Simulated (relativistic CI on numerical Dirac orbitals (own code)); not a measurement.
**Slater and spin-orbit integrals, At39+**

Method of calculation: Dirac-Coulomb-Breit CI, KLI orbitals optimised for each configuration, model QED (radiative potential, 1s self-energy scaled to tabulated hydrogen-like ionisation energies), unscaled Slater integrals (own radial code, finite nucleus).

Slater integrals F^k, G^k are unscaled and averaged over j, outside the closed core [Ar] 3d10; ζ comes from projecting the Hamiltonian with its Breit term on Σ l·s of the shell.

- 4s2 4p6 4d9 4f: ζ(4d) = 112990, F^2(4d,4f) = 280440, F^4(4d,4f) = 182280, G^1(4d,4f) = 285530, G^3(4d,4f) = 197700, G^5(4d,4f) = 145510, ζ(4f) = 21876 cm⁻¹; <r>(4d) = 0.3596, <r^2>(4d) = 0.148, <r>(4f) = 0.3362, <r^2>(4f) = 0.1284 (bohr units).
- 4s2 4p5 4d10 4f: ζ(4p) = 944360, F^2(4p,4f) = 285200, G^2(4p,4f) = 225810, G^4(4p,4f) = 165860, ζ(4f) = 21805 cm⁻¹; <r>(4p) = 0.3562, <r^2>(4p) = 0.1439, <r>(4f) = 0.3363, <r^2>(4f) = 0.1285 (bohr units).
- 4s 4p6 4d10 4f: G^3(4s,4f) = 203020, ζ(4f) = 22029 cm⁻¹; <r>(4s) = 0.3417, <r^2>(4s) = 0.1315, <r>(4f) = 0.3361, <r^2>(4f) = 0.1284 (bohr units).

Averages of the first 10 configurations, taken without configuration mixing, which lowers the lowest level and can move excited configurations by several eV; other configurations of the list can lie among them:

```
  Configuration  Parity  States  Average energy above the lowest level (eV)
   4s2 4p6 4d10    even       1                                         0.1
 4s2 4p6 4d9 4f     odd     140                                       275.9
4s2 4p5 4d10 4f    even      84                                       584.7
 4s 4p6 4d10 4f     odd      28                                       843.6
 4s2 4p6 4d9 5s    even      20                                       603.6
 4s2 4p6 4d9 5p     odd      60                                       711.1
 4s2 4p6 4d9 5d    even     100                                       840.0
4s2 4p5 4d10 5s     odd      12                                       913.4
   4p6 4d10 4f2    even      91                                      1690.4
    4p6 4d9 4f3     odd    3640                                      1967.0
```

The calculation behind this needed 1.9 s on one thread of Intel Xeon Platinum 8375C (Ice Lake). The host was shared, so the time is rough.
